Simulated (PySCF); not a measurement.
Unknowns

- GFN2-xTB geometry
- GIAO PBE0/pcSseg-1 shieldings
- code: PySCF
- relativity neglected, isolated molecule, a single conformation, averaged over atoms made equivalent by symmetry, fast rotation or ring inversion

δ = σ(ref) − σ, references computed at the same level: TMS for 1H (σ = 31.72 ppm) and 13C (σ = 186.93 ppm). Splittings of carbon signals by F and P are missing where no couplings were computed. Where no couplings were computed, multiplicities follow the n + 1 count of equivalent neighbours, and m marks all less simple cases (inequivalent or close neighbours, rings, F or P nearby). Shifts are as computed. Against solution values, carbons near 30 ppm lie about +3 ppm off and those near 130 ppm about +5 ppm. Of 1211 compounds with measured shifts, 218 miss one by over three times the rms of a fit or turn the order of signals round; such compounds aren't used in these exercises.

Problem. C₅H₁₂OP₂. 1H NMR (600 MHz, computed): δ 3.48 (m, 1H), 2.18 (m, 2H), 1.96 (m, 2H), 1.89 (m, 2H), 1.75 (m, 2H), 1.31 (m, 3H). 13C{1H} NMR (computed): δ 34.4 (CH2), 21.1 (CH2), 15.2 (CH3). Identify the compound.

Solution. SMILES CP1(=O)CCPCC1. 3 carbon signals for 5 carbons: some carbons are equivalent by symmetry or fast rotation. Carbon types of the structure: 4 × CH2, 1 × CH3, leaving 1 H on heteroatoms. δC 34.4, 21.1: sp3 CH2 bonded to P. δC 15.2: methyl carbon bonded to P. δH 3.48: hydrogen on a phosphorus bonded to 2 C, in a 6-membered ring. δH 1.31: hydrogen on a methyl carbon bonded to P.

This is the structure that produced the data.

Problem. C₇H₉NO₂. 1H NMR (400 MHz, computed): δ 7.84 (s, 1H), 7.53 (d, 1H), 6.92 (d, 1H), 4.06 (s, 3H), 3.92 (s, 3H). 13C{1H} NMR (computed): δ 166.0, 156.8, 134.9, 131.8, 116.1, 56.3, 55.9. Identify the compound.

Solution. `InChI=1S/C7H9NO2/c1-9-6-3-4-7(10-2)8-5-6/h3-5H,1-2H3`. Rings plus π bonds: 4 (1 ring in the answer). 7 carbon signals for 7 carbons: no two carbons are equivalent. Carbon types of the structure: 2 × C, 3 × CH, 2 × CH3, which accounts for all hydrogens. δC 166.0, 156.8: aromatic carbon bearing oxygen; an ipso carbon deshielded by its heteroatom. δC 134.9, 116.1: aromatic CH. δC 131.8: aromatic CH next to a ring nitrogen. δH 7.53, 6.92: hydrogen on an aromatic CH.

The shifts were computed for this structure.

Of two timed runs behind this (PBE0/pcSseg-1 NMR shielding; inputs of 19 to 20 atoms), the shorter took 40 s of wall time and the longer 1.8 min, on one thread of Intel Xeon Platinum 8488C (where recorded). Some hosts were shared with other jobs, which can slow a run.
